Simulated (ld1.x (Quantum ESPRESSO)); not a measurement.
**actinium: ultrasoft pseudisation with PBEsol, scalar-relativistic reference atom.**

Ac (Z = 89), ultrasoft, made with ld1.x (Quantum ESPRESSO) 7.5 (PBEsol, scalar-relativistic). Core [Rn], reference 5f0 6d1 7s1.75 7p0.25. Waves: 7s (bound): rcut 2.65, rcutus 3.35 bohr; 7s channel at 3.9 Ry: rcut 2.65, rcutus 3.35 bohr; 7p (bound): rcut 3.20, rcutus 4.40 bohr; 7p channel at 0.45 Ry: rcut 3.20, rcutus 4.40 bohr; 6d (bound): rcut 2.90, rcutus 3.50 bohr; 6d channel at 0.7 Ry: rcut 2.90, rcutus 3.50 bohr; 5f (bound, empty): rcut 1.70, rcutus 2.10 bohr; 5f channel at 0.3 Ry: rcut 1.70, rcutus 2.10 bohr. Local part: all-electron potential smoothed inside 3.65 bohr (lloc = -1). Core correction: Bessel-smoothed model core inside 1.25 bohr. Augmentation charge: built from norm-conserving waves at rcut, not smoothed further.

All-electron outer shells of the reference configuration (PBEsol, scalar-relativistic, ld1.x):

```json
{"shell": "6s", "level (eV)": "-40.99", "outermost node (bohr)": "0.83", "outermost maximum (bohr)": "1.45"}
{"shell": "6p", "level (eV)": "-20.47", "outermost node (bohr)": "0.95", "outermost maximum (bohr)": "1.75"}
{"shell": "7s", "level (eV)": "-4.18", "outermost node (bohr)": "1.90", "outermost maximum (bohr)": "3.71"}
{"shell": "6d", "level (eV)": "-2.52", "outermost node (bohr)": "1.17", "outermost maximum (bohr)": "2.65"}
{"shell": "7p", "level (eV)": "-1.33", "outermost node (bohr)": "2.40", "outermost maximum (bohr)": "5.20"}
{"shell": "5f", "level (eV)": "-0.31", "outermost node (bohr)": "0.47", "outermost maximum (bohr)": "1.27"}
```

(1) Is a potential produced?

Results:

(1) No. ld1.x (Quantum ESPRESSO) 7.5 stopped with "run_pseudo: Errors in PS-KS equation": the pseudo-atom solver did not find the valence states with the expected number of nodes, which is the usual sign of a ghost state. Before that it printed "Warning: n=1, l=0 expected 0 nodes, found 1".

Time and hardware: the calculation behind this lasted 1.1 s of wall time on one thread (processor not recorded).
